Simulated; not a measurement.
Trial structure: [B5]−, start arrangement: trigonal bipyramid.

```xyz
5

B      0.9779     0.0000     0.0000
B     -0.4890     0.8469     0.0000
B     -0.4890    -0.8469     0.0000
B      0.0000     0.0000     1.3889
B      0.0000     0.0000    -1.3889
```
Charge -1, spin multiplicity 1.

Question: Describe the outcome of relaxing it with B3LYP (VWN5)-D3(BJ)/def2-TZVPD, restricted as run.

Answer: After 5 energy evaluations the energy has fallen by 31.80 kJ/mol and the network of the start is kept, and the end is three-dimensional, 9 bonds (2 B with 3 neighbours, 3 B with 4 neighbours). The end point (D3h): saddle of order 4, 669i, 669i, 73i, 72i cm⁻¹. The lowest imaginary mode moves mainly B2, B3, B1. The symmetry of the start probably held the run here.
Followed downhill from there, the structure relaxes by a further 70.6 kJ/mol and now the atoms rearrange to a network that is three-dimensional, 7 bonds (1 B with 2 neighbours, 4 B with 3 neighbours), SMILES B1=[B-]2B3B1B32. No longer counted as bonds: B1–B2 (1.82 → 2.23 Å), B2–B3 (1.82 → 2.23 Å). The end point (C2v): minimum.

Final geometry:
```xyz
5

B      1.0645    -0.1573     0.0000
B     -0.7166     1.1886     0.0000
B     -0.3578    -1.0149     0.0000
B      0.0049    -0.0082     1.1549
B      0.0049    -0.0082    -1.1549
```

Another start of this set ends 298.1 kJ/mol lower at this level (planar, 7 bonds (2 B with 2 neighbours, 2 B with 3 neighbours, 1 B with 4 neighbours); C2v). The multiplicity was held at 1; other spin states were not compared, and one may lie lower. Bonds are judged by distance (1.2 times the sum of covalent radii, 1.32 for bridging hydrogen, 1.5 where pieces are held stiffly; atoms across a flat four-ring of two O, N, S or halogen bridges, and doubly bridged s-block atoms, are not joined).
